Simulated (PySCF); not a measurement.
A GIAO shielding run with PySCF (density fitting, non-relativistic, gas phase) on SMILES ClC(Cl)[Si@@H](Cl)[SiH]1CC=CC1, C$_{5}$H$_{9}$Cl$_{3}$Si$_{2}$:

```
$ OMP_NUM_THREADS=1 python probes_run.py task.json out

{"job": {"kind": "nmr", "xc": "PBE0", "basis": "pcSseg-1"}, "charge": 0, "multiplicity": 1}
Cl    -4.529961    -0.990193    -1.041070
C     -3.124634    -0.671178     0.000956
Cl    -2.417160    -2.214988     0.527349
Si    -1.787645     0.368495    -0.946675
Cl    -2.660209     2.168953    -1.197521
Si     0.116252     0.449709     0.385723
C      1.511236     1.515993    -0.379652
C      2.652260     0.558005    -0.554541
C      2.488599    -0.706332    -0.210237
C      1.167970    -1.148152     0.344882
H     -3.511089    -0.191249     0.899930
H     -1.742605    -0.269274    -2.264523
H     -0.151254     0.871173     1.777234
H      1.821020     2.345690     0.256655
H      1.246533     1.957133    -1.342920
H      3.580259     0.935595    -0.958234
H      3.273617    -1.441351    -0.310908
H      1.310740    -1.591204     1.330837
H      0.746267    -1.937575    -0.279257
```

Hardware: 1 thread of an Arm Neoverse N1, shared host. The job also computes population analyses, field gradients, ring-centre shieldings.

Question: How large is the calculation?

Answer: 118 electrons, 250 basis functions and 1414 auxiliary functions.

Question: How long does it take, and how much memory does it need?

Answer: 2.5 min of wall time, with 14 SCF cycles and 5 response iterations; peak memory 1.1 GiB. Times on a shared host scatter by some tens of per cent.
